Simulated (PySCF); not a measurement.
Someone meant to run B3LYP/6-31G*, IEF-PCM(water) run with PySCF on H$_{3}$BeClOSi (SMILES [SiH3][O][Be][Cl]), singlet, at a GFN2-xTB geometry (such geometries of metal compounds can be far from the true shape).

Input for PySCF:
```python
from pyscf import gto, scf, dft, solvent

mol = gto.M(
    atom='''
Be    0.308475    0.207975    0.635348
Cl    1.290046    0.610008    2.047230
O    -0.382289   -0.162923   -0.518633
Si   -1.149504   -0.565105   -1.892776
H    -2.550510   -0.762878   -1.525885
H    -0.511987   -1.790026   -2.372964
H    -0.950817    0.565722   -2.797528
''',
    basis='6-31g*',
    charge=0,
    spin=0,
    verbose=4,
)

mf = dft.RKS(mol)
mf.xc = 'b3lyp'
mf = mf.PCM()
mf.with_solvent.method = 'IEF-PCM'
mf.with_solvent.eps = 1.78
mf.kernel()
```

The log (banner, timings and long lists left out):

```
PySCF version 2.14.0

[INPUT] verbose = 4
[INPUT] num. atoms = 7
[INPUT] num. electrons = 46
[INPUT] charge = 0
[INPUT] spin (= nelec alpha-beta = 2S) = 0
[INPUT] symmetry False subgroup None
[INPUT] Mole.unit = angstrom
[INPUT] Symbol           X                Y                Z      unit          X                Y                Z       unit  Magmom
[...]
nuclear repulsion = 155.697994493291
number of shells = 34
number of NR pGTOs = 168
number of NR cGTOs = 70
basis = 6-31g*
ecp = {}

******** <class 'pyscf.solvent._attach_solvent.PCMRKS'> ********
method = PCMRKS
initial guess = minao
damping factor = 0
level_shift factor = 0
DIIS = <class 'pyscf.scf.diis.CDIIS'>
diis_start_cycle = 1
diis_space = 8
diis_damp = 0
SCF conv_tol = 1e-09
SCF conv_tol_grad = None
SCF max_cycles = 50
direct_scf = True
direct_scf_tol = 1e-13
XC library pyscf.dft.libxc version 7.1.2
    S. Lehtola, C. Steigemann, M. J. T. Oliveira, and M. A. L. Marques,  SoftwareX 7, 1–5 (2018)
XC functionals = b3lyp
    P. J. Stephens, F. J. Devlin, C. F. Chabalowski, and M. J. Frisch,  J. Phys. Chem. 98, 11623 (1994)
radial grids:
    Treutler-Ahlrichs [JCP 102, 346 (1995); DOI:10.1063/1.469408] (M4) radial grids

becke partition: Becke, JCP 88, 2547 (1988); DOI:10.1063/1.454033
pruning grids: <function nwchem_prune>
grids dens level: 3
symmetrized grids: False
atomic radii adjust function: <function treutler_atomic_radii_adjust>
small_rho_cutoff = 0
******** <class 'pyscf.solvent.pcm.PCM'> (In testing) ********

WARN: PCM is an experimental feature. It is still in testing.
Features and APIs may be changed in the future.

lebedev_order = 29 (302 grids per sphere)
eps = 1.78
frozen = False
Set gradient conv threshold to 3.16228e-05
Initial guess from minao.
tot grids = 95288
PCM E_diel = -0.000299345388277817
Solvent Energy = -0.000299345388277817
init E= -841.820824946569
[...]
PCM E_diel = -0.00226211321720884
Solvent Energy = -0.00226211321720884
cycle= 1 E= -841.496571826596  delta_E= 0.324  |g|= 0.861  |ddm|= 2.72
[...]
PCM E_diel = -0.00273783527646561
Solvent Energy = -0.00273783527646561
cycle= 2 E= -841.062385553302  delta_E= 0.434  |g|= 1.68  |ddm|= 1.67
[...]
PCM E_diel = -0.00148755399098693
Solvent Energy = -0.00148755399098693
cycle= 3 E= -841.637167134398  delta_E= -0.575  |g|= 0.118  |ddm|= 1.19
[...]
PCM E_diel = -0.00182684283698972
Solvent Energy = -0.00182684283698972
cycle= 4 E= -841.640455328815  delta_E= -0.00329  |g|= 0.0475  |ddm|= 0.191
[...]
PCM E_diel = -0.00163521861910883
Solvent Energy = -0.00163521861910883
cycle= 5 E= -841.641124134038  delta_E= -0.000669  |g|= 0.00655  |ddm|= 0.0662
[...]
PCM E_diel = -0.00167517911941877
Solvent Energy = -0.00167517911941877
cycle= 6 E= -841.641136046438  delta_E= -1.19e-05  |g|= 0.00114  |ddm|= 0.00797
[...]
PCM E_diel = -0.00166842602024905
Solvent Energy = -0.00166842602024905
cycle= 7 E= -841.641136449733  delta_E= -4.03e-07  |g|= 9.63e-05  |ddm|= 0.00147
[...]
PCM E_diel = -0.00166897009469427
Solvent Energy = -0.00166897009469427
cycle= 8 E= -841.641136453208  delta_E= -3.48e-09  |g|= 1.64e-05  |ddm|= 0.000159
[...]
PCM E_diel = -0.00166892637901842
Solvent Energy = -0.00166892637901842
cycle= 9 E= -841.641136453276  delta_E= -6.73e-11  |g|= 4.14e-06  |ddm|= 2.1e-05
[...]
PCM E_diel = -0.00166894590758193
Solvent Energy = -0.00166894590758193
Extra cycle  E= -841.641136453272  delta_E= 3.41e-12  |g|= 4.18e-06  |ddm|= 8.33e-06
converged SCF energy = -841.641136453272
```

### Question
What went wrong, and how is it mended?

### Answer
The optical dielectric constant of water was typed for the static one. The run ends without an error, but with the wrong result: -841.64114 Eh against -841.64455 Eh for the correct input (2.14 kcal/mol). Mend: 78.3553.
```diff
 mf.with_solvent.method = 'IEF-PCM'
-mf.with_solvent.eps = 1.78
+mf.with_solvent.eps = 78.3553
 mf.kernel()
```
